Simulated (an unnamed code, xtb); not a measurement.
**Relative energy of two structures of CH6AlGaGe**

Structure I: a singlet given by its coordinates. Structure II: a singlet given by its coordinates. Both are isolated molecules in the gas phase, relaxed with B3LYP/6-31G*.

I (Å):

```
atom    x (Å)    y (Å)    z (Å)
   C  -0.8448  -0.1256  -0.3519
  Al   0.3702  -1.3777   0.4840
  Ga  -2.8727  -0.1528   0.0481
  Ge   1.4555  -0.8843   2.6779
   H   3.0080  -0.9136   2.6037
   H   1.0856  -1.9134   3.7843
   H   1.0958   0.5074   3.2704
   H  -0.5843   0.9179  -0.1102
   H  -0.8339  -0.2509  -1.4482
   H   0.5936  -2.8194  -0.1657
```

Close contacts (Å): C1–Al2 1.93, C1–Ga3 2.07, Al2–Ge4 2.50, C1–H8 1.10, C1–H9 1.10, Al2–H10 1.60, Ge4–H5 1.55, Ge4–H6 1.56, Ge4–H7 1.55.

II (Å):

```xyz
10

C    -0.2246   -1.5300    2.8621
Al    1.0352   -0.8798    1.4886
Ga   -0.1819   -0.8669   -2.9372
Ge    0.3167    0.2343   -0.6023
H    -0.1951   -2.6277    2.9201
H     0.0664   -1.1627    3.8561
H     2.5867   -1.2268    1.6749
H    -0.9613    1.0977   -0.3116
H     1.3857    1.3249   -0.9659
H    -1.2639   -1.2324    2.6870
```

Close contacts (Å): C1–Al2 1.97, Al2–Ge4 2.48, Ga3–Ge4 2.63, C1–H5 1.10, C1–H6 1.10, C1–H10 1.10, Al2–H7 1.60, Ge4–H8 1.57, Ge4–H9 1.57.

Task: Estimate which is lower in electronic energy at CCSD(T)/def2-SVP + ΔMP2/def2-TZVPP, and by roughly how much.

Result: The CCSD(T)/def2-SVP + ΔMP2/def2-TZVPP calculation puts structure II lower, by 5.9 kcal/mol.

The same difference at several levels:

| level | geometry | E(II) − E(I) (kcal/mol) | departure from the last row (kcal/mol) | job, with rough time for the two |
| --- | --- | --- | --- | --- |
| B3LYP/6-31G* | B3LYP/6-31G* | −10.1 | −4.3 | optimisation, 3.9 min |
| HF/def2-SVP | B3LYP/6-31G* | −6.7 | −0.8 | part of the CCSD(T) run |
| MP2/def2-SVP | B3LYP/6-31G* | −5.1 | +0.8 | part of the CCSD(T) run |
| CCSD(T)/def2-SVP | B3LYP/6-31G* | −6.1 | −0.2 | single point |
| CCSD(T)/def2-SVP + ΔMP2/def2-TZVPP | B3LYP/6-31G* | −5.9 |  | single point, 59 s |

The levels shown agree on the order. The largest departure from CCSD(T)/def2-SVP + ΔMP2/def2-TZVPP is that of B3LYP/6-31G*, 4.3 kcal/mol. Levels run at GFN2-xTB geometries aren't shown. The last row adds to CCSD(T) the change of the MP2 difference between the two basis sets, here +0.2 kcal/mol.

With harmonic frequencies from B3LYP/6-31G* (ideal gas, rigid rotor, one conformer each, 298.15 K, 1 atm): on the last row, ΔE + ΔZPE = −3.9 kcal/mol. A mode under 50 cm⁻¹ makes harmonic enthalpies and free energies unreliable, so none is given.

The correlated steps freeze 24 core orbitals; the filled d shell of Ga and Ge is correlated, in a basis made for valence electrons. Run with the unnamed code; the last row on 2 threads of Arm Neoverse V2 on a shared host.

Timing: 14 timed runs behind this (inputs of 10 atoms), on 2 threads of Arm Neoverse V2. The machines were shared with other jobs. The unnamed code was a development build.
